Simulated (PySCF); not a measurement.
triethylamine (C6H15N), singlet, at a GFN2-xTB geometry. Base run: DF-B3LYP/def2-SV(P) (PySCF).

The PySCF input:
```python
from pyscf import gto, scf, dft

mol = gto.M(
    atom='''
C    -1.65734729    1.96293200   -0.08726551
C    -0.58248885    1.15358805   -0.80450976
N     0.23592547    0.36494374    0.10301469
C    -0.50408012   -0.59603970    0.90204749
C    -1.19431138   -1.73832383    0.14501123
C     1.39296132   -0.18535539   -0.58531764
C     2.41612174   -0.79803091    0.36471871
H    -1.22489425    2.47232377    0.76976579
H    -2.06324031    2.70711693   -0.76848101
H    -2.47666120    1.33453075    0.25169408
H    -1.04989212    0.53526331   -1.59167111
H     0.09442522    1.85333510   -1.30480418
H     0.19226591   -1.01977462    1.62811825
H    -1.25382218   -0.03962832    1.46766311
H    -0.47019606   -2.34008150   -0.39900618
H    -1.92648327   -1.35302233   -0.56059299
H    -1.70911395   -2.38175945    0.85417407
H     1.10990088   -0.92862616   -1.35202467
H     1.86994548    0.64990246   -1.10779590
H     2.08029684   -1.75413693    0.75732531
H     3.35000295   -0.96193364   -0.16783802
H     2.60085512   -0.12073685    1.19426353
''',
    basis='def2-sv(p)',
    verbose=4,
)

mf = dft.RKS(mol)
mf.xc = 'b3lyp'
mf = mf.density_fit(auxbasis='def2-universal-jkfit')
mf.kernel()
mf.analyze()
```

Variants of this job, named by their change:

| change | ΔE vs base (kcal/mol) | <S^2> | SCF cycles |
|---|---|---|---|
| base | 0.000 | 0.000 | 9 |
| charge = 0; multiplicity = 5 | 375.9 | 6.005 | 22 |
| charge = 1; multiplicity = 4 | 410.1 | 3.755 | 18 |
| charge = 2; multiplicity = 1 | 541.9 | 0.000 | 13 |
| charge = -1; multiplicity = 2; reference = restricted open-shell | 65.3 | 0.750 | 10 |
| reference = unrestricted | 0.000 | 0.000 | 10 |
| charge = 1; multiplicity = 2; reference = restricted open-shell | 181.1 | 0.750 | 11 |
| charge = -1; multiplicity = 2 | 65.2 | 0.750 | 11 |
| charge = 0; multiplicity = 3 | … | … | 12 |
| charge = 1; multiplicity = 2 | … | … | 11 |

**Question.** Fill in the missing entries.

**Answer.** 
- charge = 0; multiplicity = 3, ΔE vs base (kcal/mol): 141.5
- charge = 0; multiplicity = 3, <S^2>: 2.004
- charge = 1; multiplicity = 2, ΔE vs base (kcal/mol): 180.1
- charge = 1; multiplicity = 2, <S^2>: 0.754

Open shells are given as the SCF converged; they aren't shown to be the lowest states, and a large step between rows can be another state.

All states are at the same geometry, so the differences are vertical. Another spin state of an ion may lie lower. Anions depend strongly on diffuse functions, and one that lies above the neutral species isn't bound at this level. A row whose <S^2> is well above S(S+1) is a mixture of spin states.
